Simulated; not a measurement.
Consider the substitution at a C–C bond: `CCO[SiH2]P` + `C=[C]([AlH2])S` → `C=[C]([AlH2])SC` + `CO[SiH2]P`.

Computed with an electronic-structure code on PBE0-D4/def2-TZVP structures; ΔE is electronic, products minus reactants. CBS: MP2 limit from def2 TZ/QZ plus the TZ coupled-cluster correction, frozen cores. Functionals use def2-TZVPP. One conformer a species, not always the lowest.

Task: Is it downhill or uphill in electronic energy at CCSD(T)/CBS, and by how much? (Estimate.)

Result: Computed: Uphill: ΔE = +20.8 kJ/mol.

Task: What do these levels give: PBE-D4, ωB97X-V, ωB97M-V, PBE, PBE0, MP2/def2-QZVPP? (Estimate.)

Result: The calculation gave: PBE-D4 15.6, ωB97X-V 21.0, ωB97M-V 20.8, PBE 18.4, PBE0 20.5, MP2/def2-QZVPP 18.5 kJ/mol.

Largest T1 diagnostic among the species: 0.012.

In def2-TZVPP, CCSD(T) changes the Hartree–Fock value by −6.1 kJ/mol (the triples alone add −2.3 kJ/mol) and MP2 changes it by −9.4 kJ/mol. The D4 term adds −4.7 kJ/mol with B3LYP and −2.5 kJ/mol with PBE0; it sums over pairs of atoms, weighted by their polarisabilities, and B3LYP, whose exchange is more repulsive, gets the larger term.

B3LYP here is the variant with VWN-RPA as its local correlation; programs differ in this.

Wall times of runs on species here (9 to 14 atoms): PBE-D4/def2-TZVPP single point (4 runs), 2.3 to 3.1 s each; PBE0-D4/def2-TZVP vibrational analysis (2 runs), 2 to 3.4 min each. They ran on 2 to 4 threads of various Arm Neoverse and Intel Xeon processors (where recorded). Some hosts were shared, and the program was a development build.
